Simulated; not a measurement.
Reactions of `N=C(N)Br`.

Gas-phase electronic energies from the program, PBE0-D4/def2-TZVP geometries. CCSD(T)/CBS adds triple-zeta CCSD(T) − MP2 to the extrapolated MP2 energy (def2 sets, frozen cores). This one scheme is used for every species, atoms too. Functionals use def2-TZVPP. No spin–orbit coupling; open shells (•) take unrestricted orbitals. Spin–orbit coupling would lower the free atoms: a little for C; clearly for Br. Bonds to Br are less sure, by a few kJ/mol each and by 10 to 20 or more in all where they break to atoms, as the def2 sets lack core-valence functions. Scalar relativity is left out up to krypton. One conformer a species, not always the lowest.

| reaction | B2PLYP (kJ/mol) |
| --- | --- |
| `N=C(N)Br` + NH₃ → `N=C(N)N` + HBr | -37 |
| `N=C(N)Br` + H₂O → `N=C(O)Br` + NH₃ | 23 |
| `N=C(N)Br` → Br• + C• + 3 H• + 2 N• | 2452 |
| `N=C(N)Br` + H₂ → `N=CBr` + NH₃ | -35 |
| `N=C(N)Br` + HCl → `N=C(N)Cl` + HBr | -17 |

Task: Give the CCSD(T)/CBS values in the same order. (An estimate is asked.)

Result: the program gave: -37, 26, 2468, -39, -16 kJ/mol.

Largest T1 diagnostic: 0.013, for `N=C(N)Cl`.

Wall times of runs on species here (2 to 9 atoms): PBE0-D4/def2-TZVPP single point (10 runs), 0.05 to 2.5 s each; PBE0-D4/def2-TZVP vibrational analysis (10 runs), 0.15 to 93 s each. They ran on 2 to 4 threads of various AMD EPYC, Arm Neoverse and Intel Xeon processors (where recorded). Some hosts were shared, so the times are rough. The program was a development build.
